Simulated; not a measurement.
C8H17AsCuNO⁺, that is Cu(acnac)(AsMe3) with one electron fewer. Total charge 1; doublet. Geometry PBE-D4/def2-SVP, that of the neutral singlet; atoms count from 1.

```
atom    x (Å)    y (Å)    z (Å)
 Cu1  -0.0822  -0.6341   0.1735
  O2   0.5798   1.2630  -0.0136
  C3   1.5488   1.6833   0.7084
  C4   1.9616   3.1272   0.4696
  C5   2.2544   0.9364   1.6847
  C6   2.0350  -0.4143   2.0685
  C7   2.9038  -0.9777   3.1787
  N8   1.1077  -1.2113   1.5384
  H9   2.8042   3.4567   1.1075
 H10   2.2423   3.2574  -0.5972
 H11   1.0904   3.7928   0.6479
 H12   3.0638   1.4611   2.2113
 H13   3.7795  -0.3373   3.3937
 H14   3.2686  -1.9925   2.9156
 H15   2.3151  -1.0736   4.1163
 H16   1.1224  -2.1473   1.9585
As17  -1.7708  -0.8190  -1.3163
 C18  -3.6149  -1.1221  -0.7019
 C19  -1.9996   0.8618  -2.3091
 C20  -1.6871  -2.0995  -2.8075
 H21  -4.3288  -1.0627  -1.5474
 H22  -3.8717  -0.3549   0.0537
 H23  -3.6824  -2.1200  -0.2275
 H24  -2.1505   1.6760  -1.5750
 H25  -1.0591   1.0730  -2.8528
 H26  -2.8503   0.8149  -3.0171
 H27  -0.7419  -1.9429  -3.3622
 H28  -1.6922  -3.1305  -2.4043
 H29  -2.5461  -1.9641  -3.4944
```

Q: Estimate the Mulliken populations from the PBE0/def2-SVP orbitals of the program.

A: 
```
atom  charge (e)  spin (α − β)  d electrons
 Cu1        0.45          0.51         9.42
  O2       -0.33          0.29            –
  C3        0.14         -0.03            –
  C4       -0.05          0.04            –
  C5       -0.14          0.07            –
  C6        0.03         -0.03            –
  C7       -0.05          0.01            –
  N8       -0.33          0.11            –
  H9        0.08          0.00            –
 H10        0.10          0.00            –
 H11        0.10          0.00            –
 H12        0.05          0.00            –
 H13        0.08          0.00            –
 H14        0.09          0.00            –
 H15        0.11          0.00            –
 H16        0.16          0.01            –
As17        0.27          0.01            –
 C18       -0.25          0.01            –
 C19       -0.24          0.00            –
 C20       -0.25          0.01            –
 H21        0.11          0.00            –
 H22        0.11          0.00            –
 H23        0.11          0.00            –
 H24        0.11          0.00            –
 H25        0.11          0.00            –
 H26        0.11          0.00            –
 H27        0.11          0.00            –
 H28        0.11          0.00            –
 H29        0.11          0.00            –
```
Mulliken values and Mayer orders depend strongly on the basis.

Q: Where does the spin sit?

A: Summed by element: Cu 0.51, O 0.29, C 0.07, N 0.11, H 0.01, As 0.01, of 1 unpaired in all. Largest on single atoms: Cu1 0.51, O2 0.29, N8 0.11.

Q: And the Mayer bond orders between bonded heavy atoms (over 0.3)?

A: Cu1–O2 0.62 (2.02 Å); Cu1–N8 0.70 (1.90 Å); Cu1–As17 0.81 (2.26 Å); O2–C3 1.41 (1.28 Å); C3–C4 1.05 (1.52 Å); C3–C5 1.36 (1.42 Å); C5–C6 1.32 (1.42 Å); C6–C7 1.07 (1.52 Å); C6–N8 1.46 (1.33 Å); As17–C18 1.04 (1.97 Å); As17–C19 1.06 (1.97 Å); As17–C20 1.04 (1.97 Å).
